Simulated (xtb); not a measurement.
C9H11, charge +1, singlet, from a rough starting geometry (a state made from the parent by changing its charge); GFN2-xTB run with xtb.

xtb was given this input:
```
$ xtb mol.xyz --gfn 2 --chrg 1 --opt vtight --json

# file mol.xyz
20

C      2.76143083    -1.19526314     0.10683470
C      1.38584004    -0.64228439     0.04164862
C      0.20527598    -1.26915479     0.05430504
C     -1.08023764    -1.01457578    -0.02242292
C     -2.29964200    -1.97646014     0.00702265
C     -1.31607242     0.35806298    -0.07013181
C     -0.15935344     1.27899128    -0.06928502
C     -0.37924672     2.78839068    -0.06376071
C      1.11797002     0.73683552     0.00608923
H      2.88010163    -1.79060146    -0.81008396
H      2.93015129    -1.87847430     0.92578780
H      3.49698599    -0.40753966     0.14440052
H     -3.21779123    -1.40846281     0.20840576
H     -2.30314127    -2.43386562    -0.96683956
H     -2.20594005    -2.72107467     0.76733251
H     -2.28445737     0.77810792    -0.10162548
H     -0.90623317     3.06357671     0.90230295
H     -1.05464505     3.04465919    -0.89435514
H      0.54660410     3.27257101    -0.14519638
H      1.95237568     1.36740514     0.02513378
```

Problem. Predict the main parts of the log of this xtb run.

Solution. 
```
   ID    Z sym.   atoms
    1    6 C      1-9
    2    1 H      10-20

           -------------------------------------------------
          |                Calculation Setup                |
           -------------------------------------------------

           -------------------------------------------------
          |                 G F N 2 - x T B                 |
           -------------------------------------------------

          ...................................................
          :                      SETUP                      :
          :.................................................:
          :  # basis functions                  47          :
          :  # atomic orbitals                  47          :
          :  # shells                           29          :
          :  # electrons                        46          :
          :  max. iterations                   250          :
          :  Hamiltonian                  GFN2-xTB          :
          :  restarted?                      false          :
          :  GBSA solvation                  false          :
          :  PC potential                    false          :
          :  electronic temp.          300.0000000     K    :
          :  accuracy                    1.0000000          :
          :  -> integral cutoff          0.2500000E+02      :
          :  -> integral neglect         0.1000000E-07      :
          :  -> SCF convergence          0.1000000E-05 Eh   :
          :  -> wf. convergence          0.1000000E-03 e    :
          :  Broyden damping             0.4000000          :
          :  net charge                          1          :
          :  unpaired electrons                  0          :
          ...................................................

 iter      E             dE          RMSdq      gap      omega  full diag
   1    -24.7330316 -0.247330E+02  0.517E+00    2.33       0.0  T
   2    -24.7476667 -0.146351E-01  0.300E+00    0.83       1.0  T
   3    -24.6826163  0.650504E-01  0.260E+00    2.56       1.0  T
   4    -24.8128906 -0.130274E+00  0.356E-01    1.42       1.0  T
   5    -24.8131874 -0.296858E-03  0.107E-01    1.43       1.0  T
   6    -24.8132689 -0.815292E-04  0.616E-02    1.42       1.0  T
   7    -24.8132869 -0.179294E-04  0.322E-02    1.42       1.0  T
   8    -24.8132929 -0.601832E-05  0.129E-02    1.42       1.7  T
   9    -24.8132963 -0.337029E-05  0.402E-03    1.42       5.6  T
  10    -24.8132964 -0.166652E-06  0.180E-03    1.42      12.4  T
  11    -24.8132964 -0.159226E-07  0.771E-04    1.42      29.0  T
  12    -24.8132964 -0.347642E-08  0.207E-04    1.42     107.9  T

   *** convergence criteria satisfied after 12 iterations ***

         :::::::::::::::::::::::::::::::::::::::::::::::::::::
         ::                     SUMMARY                     ::
         :::::::::::::::::::::::::::::::::::::::::::::::::::::
         :: total energy             -24.348142863926 Eh    ::
         :: gradient norm              0.139356379043 Eh/a0 ::
         :: HOMO-LUMO gap              1.421054905885 eV    ::
         ::.................................................::
         :: SCC energy               -24.813251339274 Eh    ::
         :: -> isotropic ES            0.083045725554 Eh    ::
         :: -> anisotropic ES         -0.014857044737 Eh    ::
         :: -> anisotropic XC          0.020440117908 Eh    ::
         :: -> dispersion             -0.013263802429 Eh    ::
         :: repulsion energy           0.465108475348 Eh    ::
         :: add. restraining           0.000000000000 Eh    ::
         :: total charge               1.000000000000 e     ::
         :::::::::::::::::::::::::::::::::::::::::::::::::::::

      -----------------------------------------------------------
     |                   =====================                   |
     |                        A N C O P T                        |
[...]
 * total energy  :   -24.3642267 Eh     change       -0.1032126E-05 Eh
 * total energy  :   -24.3642275 Eh     change       -0.8216638E-06 Eh
 * total energy  :   -24.3642298 Eh     change       -0.2299177E-05 Eh
 * total energy  :   -24.3642309 Eh     change       -0.1061643E-05 Eh
 * total energy  :   -24.3642309 Eh     change       -0.2547253E-07 Eh
 * total energy  :   -24.3642315 Eh     change       -0.6365080E-06 Eh
 * total energy  :   -24.3642317 Eh     change       -0.1684915E-06 Eh
 * total energy  :   -24.3642320 Eh     change       -0.2780753E-06 Eh
 * total energy  :   -24.3642319 Eh     change        0.3518083E-07 Eh
 * total energy  :   -24.3642322 Eh     change       -0.2526380E-06 Eh
 * total energy  :   -24.3642322 Eh     change        0.1720811E-07 Eh
 * total energy  :   -24.3642323 Eh     change       -0.7872213E-07 Eh
   *** GEOMETRY OPTIMIZATION CONVERGED AFTER 37 ITERATIONS ***
         :: total energy             -24.364232256792 Eh    ::
[...]
     4   6 C        2.948     0.073    26.357     8.420
     5   6 C        3.755    -0.117    22.801     6.808
     6   6 C        3.060    -0.027    28.603     8.770
     7   6 C        2.953     0.042    27.060     8.532
     8   6 C        3.759    -0.128    23.001     6.837
     9   6 C        3.059    -0.026    28.579     8.767
    10   1 H        0.925     0.107     1.725     2.054
    11   1 H        0.925     0.106     1.728     2.055
    12   1 H        0.925     0.097     1.813     2.105
    13   1 H        0.925     0.097     1.815     2.107
    14   1 H        0.925     0.106     1.730     2.057
    15   1 H        0.925     0.106     1.729     2.057
    16   1 H        0.926     0.122     1.596     1.975
    17   1 H        0.925     0.097     1.812     2.105
    18   1 H        0.925     0.092     1.857     2.131
    19   1 H        0.925     0.084     1.941     2.179
    20   1 H        0.926     0.121     1.601     1.979

 Mol. C6AA /au·bohr⁶  :       3635.253959
 Mol. C8AA /au·bohr⁸  :      87945.927746
 Mol. α(0) /au        :         94.715699

Wiberg/Mayer (AO) data.
largest (>0.10) Wiberg bond orders for each atom

 ---------------------------------------------------------------------------
     #   Z sym  total        # sym  WBO       # sym  WBO       # sym  WBO
 ---------------------------------------------------------------------------
     1   6 C    3.970 --     2 C    1.016    12 H    0.975    11 H    0.947
                            10 H    0.947
     2   6 C    3.974 --     3 C    1.571     9 C    1.201     1 C    1.016
                             6 C    0.128
     3   6 C    3.711 --     2 C    1.571     4 C    1.555     9 C    0.134
                             6 C    0.131
     4   6 C    3.974 --     3 C    1.555     6 C    1.219     5 C    1.016
                             9 C    0.125
     5   6 C    3.970 --     4 C    1.016    13 H    0.975    14 H    0.947
                            15 H    0.947
     6   6 C    3.954 --     7 C    1.420     4 C    1.219    16 H    0.925
                             3 C    0.131     2 C    0.128
     7   6 C    3.985 --     9 C    1.433     6 C    1.420     8 C    1.016
     8   6 C    3.979 --     7 C    1.016    19 H    0.980    18 H    0.963
                            17 H    0.951
     9   6 C    3.952 --     7 C    1.433     2 C    1.201    20 H    0.925
                             3 C    0.134     4 C    0.125
    10   1 H    0.988 --     1 C    0.947
    11   1 H    0.988 --     1 C    0.947
    12   1 H    0.990 --     1 C    0.975
    13   1 H    0.990 --     5 C    0.975
    14   1 H    0.989 --     5 C    0.947
    15   1 H    0.988 --     5 C    0.947
    16   1 H    0.985 --     6 C    0.925
    17   1 H    0.990 --     8 C    0.951
    18   1 H    0.991 --     8 C    0.963
    19   1 H    0.993 --     8 C    0.980
    20   1 H    0.985 --     9 C    0.925
 ---------------------------------------------------------------------------

Topologies differ in total number of bonds
Writing topology from bond orders to xtbtopo.mol

molecular dipole:
                 x           y           z       tot (Debye)
 q only:        0.045      -0.368       0.023
   full:        0.069      -0.556       0.030       1.426
molecular quadrupole (traceless):
                xx          xy          yy          xz          yz          zz
 q only:        9.793       0.491       4.567       0.437      -0.084     -14.360
  q+dip:       11.514       0.706       4.338       0.492      -0.062     -15.852
   full:        9.174       0.301       4.790       0.412      -0.048     -13.964

optimized geometry written to: xtbopt.xyz

           -------------------------------------------------
          | TOTAL ENERGY              -24.364232256792 Eh   |
          | GRADIENT NORM               0.000058843056 Eh/α |
          | HOMO-LUMO GAP               1.709558608972 eV   |
           -------------------------------------------------
```
